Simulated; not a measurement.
Dispersion coefficients C6 (hartree bohr^6) between ground-configuration atoms and ions, from the Casimir-Polder integral (3/pi) of alpha_A(iw) alpha_B(iw). Calculated with a radial shooting solver on a logarithmic mesh with Libxc functionals: scalar-relativistic Kohn-Sham, LDA (Slater exchange, Perdew-Wang correlation), spin-polarised, spherical densities, finite nucleus; open shells are filled with parallel spins first (spin-orbit coupling, left out, can overturn this in heavy ions); Fermi nuclear charge, rms radius of each element as measured or else 0.836 A^(1/3) + 0.57 fm. Response by self-consistent Sternheimer equations with the Hartree and adiabatic LDA kernel, the relativistic mass of each level held fixed and spin-orbit coupling left out. For heavy and open-shell atoms this level of theory can miss by tens of per cent.

C6       Sg    Sg+   Sg2+   Sg3+   Sg4+   Sg5+   Sg6+
Sg    793.7
Sg+   541.8  377.8
Sg2+  363.5  257.6  178.4
Sg3+  216.1  157.2  111.6  72.62
Sg4+  152.3  112.7  81.44  54.44  41.54
Sg5+  110.1  82.78  60.78  41.65  32.29  25.49
Sg6+  81.34  62.03  46.24  32.42  25.51  20.41  16.56

Static polarisabilities (bohr^3): Sg ([Rn] 5f14 6d4 7s2) 61.48, Sg+ ([Rn] 5f14 6d3 7s2) 34.99, Sg2+ ([Rn] 5f14 6d3 7s1) 21.18, Sg3+ ([Rn] 5f14 6d3) 10.72, Sg4+ ([Rn] 5f14 6d2) 6.726, Sg5+ ([Rn] 5f14 6d1) 4.403, Sg6+ ([Rn] 5f14) 2.979. The combination rule 2 Ca Cb / ((alpha_b/alpha_a) Ca + (alpha_a/alpha_b) Cb) gives 53.98 for Sg4+-Sg3+, against 54.44 from the integral.

Timing: 7 timed runs behind this took 4.1 to 11 s of wall time each (median 4.5 s), on one thread (processor not recorded).
